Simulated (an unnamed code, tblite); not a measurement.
Spin states of Fe(CO)5 (FeC5O5), formally d⁸, each relaxed with r2SCAN-D4/def2-SVP in the unnamed code. Electronic energies in the gas phase.

The xTB rows come from tblite. B3LYP takes the VWN-RPA correlation. HSE06 is defined as in plane-wave codes, on full-range PBE exchange.

Singlet geometry (D3h within 0.1 Å):

```csv
atom,x (Å),y (Å),z (Å)
Fe1,0.000,0.000,0.000
C2,-0.456,-0.792,-1.546
O3,-0.748,-1.298,-2.534
C4,0.456,0.793,1.546
O5,0.746,1.300,2.533
C6,1.523,0.578,-0.745
O7,2.501,0.948,-1.224
C8,-0.045,-1.588,0.828
O9,-0.074,-2.608,1.359
C10,-1.477,1.010,-0.082
O11,-2.426,1.658,-0.135
```

Triplet geometry:

```xyz
11

Fe    0.3270   -0.0322   -0.0313
C     0.0279   -1.8451   -0.3102
O    -0.2138   -2.9678   -0.3110
C     1.1132    1.6714   -0.1681
O     1.5279    2.7376   -0.0980
C     1.0429   -0.3278    1.6289
O     1.4770   -0.5206    2.6748
C    -1.3153    0.4489    0.5447
O    -2.3594    0.7513    0.9202
C    -0.3254    0.1389   -2.1391
O    -1.3021   -0.0548   -2.7109
```

Run but left out: HF/STO-3G (singlet: restricted singlet, unstable in another Hartree–Fock run and untested here).

Only these spin states were relaxed.

Q: Estimate which spin state lies lowest at each of these levels, and by how much: GFN1-xTB; GFN2-xTB; LDA (SPW92)/def2-TZVP; PBE-D4/def2-TZVP; r2SCAN-D4/def2-TZVP; B97M-V/def2-TZVP; B3LYP-D4/def2-TZVP; PBE0-D4/def2-TZVP; HSE06-D4/def2-TZVP; CAM-B3LYP-D4/def2-TZVP.

A: 
```
                 level  triplet − singlet (kJ/mol)  lowest of these
              GFN1-xTB                       231.8          singlet
              GFN2-xTB                       277.7          singlet
 LDA (SPW92)/def2-TZVP                       249.8          singlet
      PBE-D4/def2-TZVP                       194.2          singlet
   r2SCAN-D4/def2-TZVP                       174.9          singlet
      B97M-V/def2-TZVP                       145.8          singlet
    B3LYP-D4/def2-TZVP                       147.9          singlet
     PBE0-D4/def2-TZVP                       157.8          singlet
    HSE06-D4/def2-TZVP                       157.6          singlet
CAM-B3LYP-D4/def2-TZVP                       149.9          singlet
```

Change of the triplet − singlet gap on mixing in exact exchange, in kJ/mol: PBE to PBE0 (25 % exact exchange) -36.4. The xTB methods have no spin-polarisation term.

```
  state  donor atoms  mean metal–ligand distance (Å)  range (Å)  Mulliken spin on the metal (PBE0)
singlet            5                           1.793  1.79–1.80                                  0
triplet            5                           1.918  1.81–2.21                               1.68
```

⟨S²⟩ at PBE0-D4/def2-TZVP: singlet 0.00 (pure 0.00), triplet 2.07 (pure 2.00).

Run times (inputs of 11 atoms), on Intel Xeon 6975P-C: PBE-D4/def2-TZVP single point in the unnamed code (2 runs), 2.9 to 5.5 s each on 4 threads; B97M-V/def2-TZVP single point in the unnamed code (2 runs), 9 to 17 s each on 4 threads; B3LYP-D4/def2-TZVP single point in the unnamed code (2 runs), 9.5 to 17 s each on 4 threads; CAM-B3LYP-D4/def2-TZVP single point in the unnamed code (2 runs), 8.5 to 23 s each on 4 threads; r2SCAN-D4/def2-SVP relaxation in the unnamed code (2 runs), 7.5 s to 1.7 min each on 4 threads. The times give a sense of scale, and aren't a controlled comparison. The hosts were shared, and the unnamed code was a development build.
